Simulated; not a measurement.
`C=CI` + `[OH][AlH][OH]` → `C=C[O][AlH][OH]` + HI  (substitution at a C–I bond)

Gas-phase electronic energies from the program, PBE0-D4/def2-TZVP geometries. CCSD(T)/CBS adds triple-zeta CCSD(T) − MP2 to the extrapolated MP2 energy (def2 sets, frozen cores). This one scheme is used for every species. DFT in def2-TZVPP. Elements past krypton have def2 core potentials. For I outer-core shells are correlated without core-valence functions, which leaves a few kJ/mol of doubt a bond. Each species was taken in one conformer, which may not be the lowest.

CCSD(T)/CBS gives +5.6 kcal/mol.

Problem. Another level gave +3.2 kcal/mol. Which?
A. SCS-MP2/def2-TZVPP
B. ωB97X-V/def2-TZVPP
C. HF/def2-TZVPP
D. PBE/def2-TZVPP

Solution. D. PBE 3.2, SCS-MP2/def2-TZVPP 5.5, ωB97X-V 2.0, HF/def2-TZVPP -0.3 kcal/mol.

Largest T1 diagnostic among the species: 0.013.

In def2-TZVPP, CCSD(T) changes the Hartree–Fock value by +4.3 kcal/mol (the triples alone add +0.7 kcal/mol) and MP2 changes it by +6.8 kcal/mol.

CCSD(T)/CBS has its own doubt, a few kJ/mol and more with outer-core shells, so smaller differences from it don't rank the levels.

Wall-clock times of runs on species here (2 to 10 atoms): PBE0-D4/def2-TZVPP single point (4 runs), 0.35 to 2.4 s each; CCSD(T)/def2-TZVPP single point (4 runs), 0.8 s to 1.8 min each. They ran on 2 to 4 threads of Arm Neoverse V1 or Intel Xeon 6975P-C (where recorded). Some hosts were shared, so the times are rough. The program was a development build.
